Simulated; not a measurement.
Results of a calculation; reference values are marked as such.
All-electron atom: Pa LXXV in [Ne] 3s2 3p5.

Level of theory: Dirac Kohn-Sham, exchange-only LDA, spin-unpolarised, spherical densities, finite nucleus; open shells fill j = l - 1/2 first; Fermi nuclear charge, rms radius 5.6995 fm (a radial shooting solver on a logarithmic mesh with Libxc functionals).

Energy parts (hartree):
total: -20468.8890
kinetic: 26099.2368
electron-nucleus: -48190.6462
Hartree: 1837.0438
exchange: -214.5234

Orbitals (lengths in bohr, moments of r in powers of bohr):
orbital  occ.  eigenvalue (hartree)       <r^4>      <r>      <r^2>
1s1/2       2             -4376.368   2.082e-07  0.01389  0.0002705
2s1/2       2             -1002.096  0.00002722  0.05705   0.003921
2p1/2       2             -977.8079  0.00001551  0.04621   0.002700
2p3/2       4             -842.4252  0.00002826  0.05603   0.003815
3s1/2       2             -396.4950   0.0007716   0.1408    0.02279
3p1/2       2             -387.3402   0.0006311   0.1312    0.02014
3p3/2       3             -351.1459   0.0009345   0.1462    0.02478

The highest occupied level is 3p3/2 at -9555.2 eV. The density falls to 0.001 e/bohr^3 at r = 0.46 bohr.

The calculation behind this took 0.04 s of wall time on one thread (processor not recorded).
